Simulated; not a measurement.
Consider the isomerisation: `CC1[SiH2]B1F` → `B[Si@@H]1C[C@H]1F`.

Gas-phase electronic energies from the program, PBE0-D4/def2-TZVP geometries. CCSD(T)/CBS is the MP2 limit (def2-TZVPP, def2-QZVPP) plus CCSD(T) − MP2 in def2-TZVPP, frozen cores. DFT in def2-TZVPP.

CCSD(T)/CBS gives +2.15 eV.

Q: Another level gave +2.10 eV. Which?
A. CCSD(T)/def2-TZVPP
B. MP2/def2-TZVPP
C. SCS-MP2/def2-TZVPP
D. PBE0-D4/def2-TZVPP

A: D. PBE0-D4 2.10, SCS-MP2/def2-TZVPP 2.18, CCSD(T)/def2-TZVPP 2.14, MP2/def2-TZVPP 2.24 eV.

Largest T1 diagnostic among the species: 0.017.

From PBE to PBE0 (25 % exact exchange), in def2-TZVPP and without D4, ΔE moves by +0.08 eV.

CCSD(T)/CBS has its own doubt, a few kJ/mol and more with outer-core shells, so smaller differences from it don't rank the levels.

Wall times of runs on species here: CCSD(T)/def2-TZVPP single point (2 runs), 81 s to 2.3 min each. They ran on 4 threads of AMD EPYC 7R43 or Arm Neoverse V1. Shared hosts; development build.
